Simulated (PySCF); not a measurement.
## Telling isomers of C11H12 apart by NMR

[PySCF: coordinates at the GFN2-xTB level; σ from GIAO-PBE0/pcSseg-1; no solvent model; relativity neglected; a single conformation; fast rotation and ring inversion assumed for equivalent nuclei]

Chemical shifts δ = σref − σ; 1H, 13C vs TMS, all at this level. Where no couplings were computed, multiplicities follow the n + 1 count of equivalent neighbours, and m marks all less simple cases (inequivalent or close neighbours, rings, F or P nearby). Shifts are as computed. Against solution values, carbons near 30 ppm lie about +3 ppm off and those near 130 ppm about +5 ppm. Of 1211 compounds with measured shifts, 218 miss one by over three times the rms of a fit or turn the order of signals round; such compounds aren't used in these exercises.

(1) Tabulate the signals of `C=Cc1cccc(C(=C)C)c1`, `C=CC#C/C=C/C#CC(C)C`, `C=CC/C=C\c1ccccc1`, `C=C/C=C/Cc1ccccc1` and their relative energies.

(2) What is the quickest way to tell C=Cc1cccc(C(=C)C)c1 from C=CC#C/C=C/C#CC(C)C?

(3) What is the quickest way to tell C=Cc1cccc(C(=C)C)c1 from C=C/C=C/Cc1ccccc1?

(4) What is the quickest way to tell C=CC#C/C=C/C#CC(C)C from C=C/C=C/Cc1ccccc1?

Answers

(1) 
| SMILES | carbon types | δC | δH | E rel. (kcal/mol) |
| --- | --- | --- | --- | --- |
| C=Cc1cccc(C(=C)C)c1 | 3×C 5×CH 2×CH2 1×CH3 | 154.6, 148.9, 145.0, 141.8, 135.0, 134.0, 130.1, 126.5, 120.1, 118.9, 24.9 | 8.19 (s, 1H), 7.58 (m, 1H), 7.40 (d, 1H), 7.28 (d, 1H), 6.88 (m, 1H), 6.33 (m, 1H), 5.62 (m, 1H), 5.58 (m, 1H), 5.45 (m, 1H), 2.29 (s, 3H) | 0.0 |
| C=CC#C/C=C/C#CC(C)C | 4×C 4×CH 1×CH2 2×CH3 | 136.0, 131.4, 128.7, 125.2, 116.1, 105.6, 100.8, 87.4, 25.3, 24.7 | 6.37 (m, 1H), 6.29 (m, 1H), 6.27 (m, 1H), 6.01 (m, 1H), 5.82 (m, 1H), 2.80 (sept, 1H), 1.27 (d, 6H) | 79.0 |
| C=CC/C=C\c1ccccc1 | 1×C 8×CH 2×CH2 | 146.5, 143.2, 139.4, 138.5, 134.3, 133.8, 132.4, 122.6, 39.5 | 7.68 (m, 2H), 7.55 (m, 1H), 7.52 (m, 2H), 6.97 (d, 1H), 6.19 (m, 1H), 5.92 (m, 1H), 5.50 (m, 1H), 5.42 (m, 1H), 3.12 (m, 2H) | 5.2 |
| C=C/C=C/Cc1ccccc1 | 1×C 8×CH 2×CH2 | 146.4, 145.7, 145.7, 136.9, 134.4, 134.4, 131.6, 122.8, 46.5 | 7.62 (m, 2H), 7.49 (m, 2H), 7.49 (m, 1H), 6.48 (m, 1H), 6.37 (m, 1H), 5.87 (m, 1H), 5.46 (m, 1H), 5.31 (m, 1H), 3.43 (d, 2H) | 0.4 |

Energies are electronic energies at PBE0/pcSseg-1 on these geometries, without zero-point or thermal terms, each for the one conformer computed, which needn't be the lowest.

(2) Count the carbon signals: 11 against 10. The first has a fully substituted alkene carbon (C) at 154.6 ppm, the second a propargylic sp3 CH at 24.7 ppm. Their most deshielded carbons lie at 154.6 and 136.0 ppm. In the proton spectra the most deshielded non-exchanging signals are 8.19 (s, 1H) and 6.37 (m, 1H).

(3) Count the carbon signals: 11 against 9. The first has an allylic methyl carbon (CH3) at 24.9 ppm, the second an sp3 CH2 on an aromatic ring at 46.5 ppm. Their most deshielded carbons lie at 154.6 and 146.4 ppm. In the proton spectra the most deshielded non-exchanging signals are 8.19 (s, 1H) and 7.62 (m, 2H).

(4) Count the carbon signals: 10 against 9. The first has a methyl carbon (CH3) at 25.3 ppm, the second an sp3 CH2 on an aromatic ring at 46.5 ppm. Their most deshielded carbons lie at 136.0 and 146.4 ppm. In the proton spectra the most deshielded non-exchanging signals are 6.37 (m, 1H) and 7.62 (m, 2H).

Time and hardware: 4 timed runs behind this (PBE0/pcSseg-1 NMR shielding; inputs of 23 atoms) needed 51 to 89 s of wall time each, on one thread (processor not recorded).
